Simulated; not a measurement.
Gas-phase electronic energies from the program, PBE0-D4/def2-TZVP geometries. CCSD(T)/CBS is the MP2 limit (def2-TZVPP, def2-QZVPP) plus CCSD(T) − MP2 in def2-TZVPP, frozen cores. DFT in def2-TZVPP. B3LYP here is the variant with VWN-RPA as its local correlation; programs differ in this. For As outer-core shells are correlated without core-valence functions, which leaves a few kJ/mol of doubt a bond. Scalar relativity is left out up to krypton. Each species was taken in one conformer, which may not be the lowest.

`F[CH]([SiH3])[AlH][SiH3]` + `CO[AsH2]` → `CO[AsH][SiH3]` + `F[CH]([AlH2])[SiH3]`  (cleavage of the Si–Al bond)

**Question.** Is it downhill or uphill in electronic energy at CCSD(T)/CBS, and by how much? (Estimate.)

**Answer.** Computed: Downhill: ΔE = -0.08 eV.

**Question.** What do these levels give: B2PLYP, PBE0, B3LYP, HF/def2-TZVPP, CCSD(T)/def2-TZVPP, MP2/def2-QZVPP? (Estimate.)

**Answer.** Computed: B2PLYP -0.10, PBE0 -0.02, B3LYP -0.09, HF/def2-TZVPP -0.12, CCSD(T)/def2-TZVPP -0.04, MP2/def2-QZVPP -0.15 eV.

Largest T1 diagnostic among the species: 0.013.

Wall-clock times of runs on species here (8 to 13 atoms): PBE0-D4/def2-TZVPP single point (4 runs), 2.4 to 8 s each on 2 to 4 threads; PBE0-D4/def2-TZVP vibrational analysis (3 runs), 78 s to 13 min each on 2 threads. They ran on Arm Neoverse V1 or Arm Neoverse V2 (where recorded). Some hosts were shared with other jobs. The program was a development build.
